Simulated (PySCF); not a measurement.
Ce(NC)3 at several levels of theory

Computed with PySCF 2.14.0 (density fitting, no spin-orbit coupling) at the geometry relaxed with r2SCAN:

```xyz
7
Ce(NC)3 (singlet in the valence; each metal's 4f electrons, 1 of them, lie in its core potential, out of spins and levels)
Ce    0.0000    0.0000    0.0000
N     2.3240    0.0000    0.0000
C     3.5152    0.0000    0.0000
N    -1.1620    2.0127    0.0000
C    -1.7576    3.0443    0.0000
N    -1.1620   -2.0127    0.0000
C    -1.7576   -3.0443    0.0000
```

```csv
level,basis,state,HOMO (eV),gap (eV),charge on Ce1 (e),population of f-type functions on Ce1 (polarisation alone where 4f lies in the core),dipole about the centre of mass (D),largest force component (eV/Å)
r2SCAN,"Ce lcecp-1-SVP with ECP47, N def2-SVP, C def2-SVP",singlet,-7.41,3.68,1.48,0.06,0.00,0.01
M06-L,the same,singlet,-7.26,3.83,1.63,0.06,0.00,0.16
r2SCAN,"Ce lcecp-1-TZVP with ECP47, N def2-TZVP, C def2-TZVP",singlet,-7.56,3.85,1.82,0.07,0.00,0.95
```

In the lcecp rows the 4f levels are missing from HOMO and gap, and the state counts the valence alone.

Charges are Mulliken's, which hang on the basis. The relaxation used the grid (50, 194), these runs (75, 302) or, all-electron (x2c bases, spin-free X2C Hamiltonian), (99, 590).

**Question.** A further run in the first row's basis gives HOMO (eV) -7.14, gap (eV) 3.06, charge on Ce1 (e) 1.32, population of f-type functions on Ce1 (polarisation alone where 4f lies in the core) 0.06, dipole about the centre of mass (D) 0.00, largest force component (eV/Å) 0.97. Which level was it?
A. BP86
B. BLYP
C. wB97X

**Answer.** A. The others give HOMO -6.90 eV (BLYP); -11.19 eV (wB97X).

In the first row's basis the gap widens with exact exchange: 2.7 to 3.8 eV for BLYP, BP86, r2SCAN, M06-L (none); 9.8 eV for wB97X (rising or full at long range).

No frequency check is given that shows the relaxed geometry to be a minimum. An lcecp potential fixes the number of 4f electrons, so in runs with it no electron can move into or out of that shell.

Timing: 6 timed runs behind this (inputs of 7 atoms) needed 6.8 to 35 s of wall time each (median 9.1 s), on 2 threads of Arm Neoverse V1. The hosts were shared, so the times are rough.
